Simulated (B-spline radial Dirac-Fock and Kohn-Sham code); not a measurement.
## The M5-N45N45 Auger spectrum of Fm⁴⁶⁺

System: Fm⁴⁶⁺ in the configuration [Kr] 4d10 4f8.

Calculated with an atomic code on a B-spline grid, using Dirac-Fock (average of configuration) total-energy differences with a finite nucleus, the Breit interaction including its frequency dependence, and self-energy and vacuum-polarisation corrections. The two-hole levels come from diagonalising the Coulomb interaction among the jj configurations; intensities are independent-particle Coulomb rates. Kinetic energies are from the vacuum level. No correlation. Open outer shells are spectators and are not coupled to the holes.

| kinetic energy (eV) | J | leading jj holes (weight) | leading LS term (weight) | intensity (%) |
| --- | --- | --- | --- | --- |
| 662.8 | 0 | N4N4 (1.00) | ³P0 (0.54) | 0.2 |
| 677.0 | 2 | N4N4 (1.00) | ³F2 (0.63) | 0.5 |
| 747.8 | 4 | N4N5 (1.00) | ¹G4 (0.84) | 21.2 |
| 748.7 | 1 | N4N5 (1.00) | ³P1 (1.00) | 6.4 |
| 751.2 | 2 | N4N5 (1.00) | ³P2 (0.51) | 9.9 |
| 756.8 | 3 | N4N5 (1.00) | ³F3 (1.00) | 10.3 |
| 814.8 | 0 | N5N5 (1.00) | ¹S0 (0.54) | 5.7 |
| 826.9 | 2 | N5N5 (1.00) | ¹D2 (0.48) | 19.0 |
| 832.0 | 4 | N5N5 (1.00) | ³F4 (0.84) | 26.8 |

The strongest line, by its leading LS label ³F4, lies at 832.0 eV. The mean weight of the leading component is 1.00 in jj and 0.71 in LS coupling, so jj labels describe these levels better.
